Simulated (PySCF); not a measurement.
B3LYP has the VWN-RPA correlation part, as in Gaussian. Delta-SCF ions had no search for a lower state. Excitations are Tamm–Dancoff values on a coarser integration grid. The basis has no diffuse functions, so Rydberg states are missing or too high.

Cartesian coordinates (Å):
SMILES: COCN
```xyz
11

C     -1.3706     0.2514     0.4721
O     -0.2983    -0.6105     0.7837
C      0.6709    -0.7301    -0.2553
N      1.4963     0.4171    -0.5054
H     -2.0885     0.1839     1.2878
H     -1.8649    -0.0478    -0.4621
H     -1.0502     1.2961     0.3782
H      1.3034    -1.5595     0.0584
H      0.1666    -0.9989    -1.1912
H      0.9854     1.1921    -0.9061
H      1.9664     0.7310     0.3346
```
Charge 0, multiplicity 1.

Predict the HOMO–LUMO gap, LUMO, vertical ionisation energy (Delta-SCF), S1–T1 gap (TDA), T1 excitation (TDA), total energy, S1 oscillator strength and dipole moment from PySCF with B3LYP-D3(BJ)/def2-TZVP.


```json
{
 "HOMO–LUMO gap": "7.69 eV",
 "LUMO": "0.71 eV",
 "vertical ionisation energy (Delta-SCF)": "9.51 eV",
 "S1–T1 gap (TDA)": "0.34 eV",
 "T1 excitation (TDA)": "6.25 eV",
 "total_energy": "-210.4849 Ha",
 "S1 oscillator strength": "0.034",
 "dipole_moment": "1.44 D"
}
```
